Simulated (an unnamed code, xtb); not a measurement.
One start relaxed at several levels (xtb for GFN2-xTB, else the unnamed code in def2-TZVP; the unnamed code runs restricted): O3Si3, start arrangement: trigonal prism, atoms in the order Si-O-Si-O-Si-O.

```xyz
6

Si     0.2300     1.3950    -0.0836
O     -0.3430     0.1802    -1.3622
Si    -0.5657     0.3733     1.2436
O     -1.1387    -0.8414    -0.0350
Si     1.1952     0.0538     0.7579
O      0.6222    -1.1609    -0.5207
```
Charge 0, spin multiplicity 1.

Bonds are judged by distance (1.2 times the sum of covalent radii, 1.32 for bridging hydrogen, 1.5 where pieces are held stiffly; atoms across a flat four-ring of two O, N, S or halogen bridges, and doubly bridged s-block atoms, are not joined).

```csv
level,first stationary point,lowering from it (kcal/mol),final structure,point group,O–Si bonds (Å),Si–Si bonds (Å),lowest mode (cm⁻¹),"rough cost (core-s, shared machine)"
GFN2-xTB,minimum,0.0,"network as at the start; three-dimensional, 6 bonds (3 O with 1 neighbour, 3 Si with 3 neighbours) O=[Si]1[Si](=O)[Si]1=O",C3v,1.508,2.424,89,-
PBE-D3(BJ),minimum,0.0,___,___,___,___,36,500
```

### Question
Estimate the withheld PBE-D3(BJ) entries.

### Answer

- PBE-D3(BJ), final structure: planar, 6 bonds (2 O with 1 neighbour, 1 O with 2 neighbours, 1 Si with 2 neighbours, 2 Si with 3 neighbours)
- PBE-D3(BJ), point group: Cs
- PBE-D3(BJ), O–Si bonds (Å): 1.533 to 1.748
- PBE-D3(BJ), Si–Si bonds (Å): 2.486 to 2.569

The multiplicity was held at 1; other spin states were not compared, and one may lie lower.
GFN2-xTB: Another start of this set ends 34.7 kcal/mol lower at this level (planar, 6 bonds (3 O with 2 neighbours, 3 Si with 2 neighbours); D3h).
PBE-D3(BJ): Another start of this set ends 76.3 kcal/mol lower at this level (planar, 6 bonds (3 O with 2 neighbours, 3 Si with 2 neighbours); D3h).
